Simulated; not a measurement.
Fractional charge and spin in the 6s shell of nobelium: the spin-up occupation runs from 0 to 1 and the spin-down occupation from 0 to 1; the fullest corner is No2+, [Xe] 4f14 5d10 5f14 6p6 6s(up 1, down 1). All-electron calculation, scalar-relativistic Kohn-Sham, SCAN, spin-polarised, spherical densities, finite nucleus; meta-GGA in the generalised Kohn-Sham scheme; Fermi nuclear charge, rms radius of each element as measured or else 0.836 A^(1/3) + 0.57 fm. Program: a radial shooting solver on a logarithmic mesh with Libxc functionals. Energy (eV) above the fullest corner. The planes named below are the two flat planes that join the four corners, with an edge along up + down = one added electron.

down \ up,0,0.5,1
0,187.493,134.684,86.041
0.5,134.684,85.800,41.014
1,86.041,41.014,0.000

Corners above the fullest one (they belong to No3+ and the next ion): (up 1, down 0) 86.041 eV, (up 0, down 1) 86.041 eV, (up 0, down 0) 187.49 eV. With half an added electron in each spin the energy lies -0.241 eV from the planes, and with half an added electron in spin up alone -2.083 eV. The planes are only a guide here: the flat-plane condition holds for ground states with one frontier orbital, while this shell lies below other occupied shells, so the corners above the fullest one are inner-hole states and not the ground states of those ions.

Run times: 6 timed runs behind this took 0.31 to 0.34 s of wall time each (median 0.34 s), on one thread (processor not recorded).
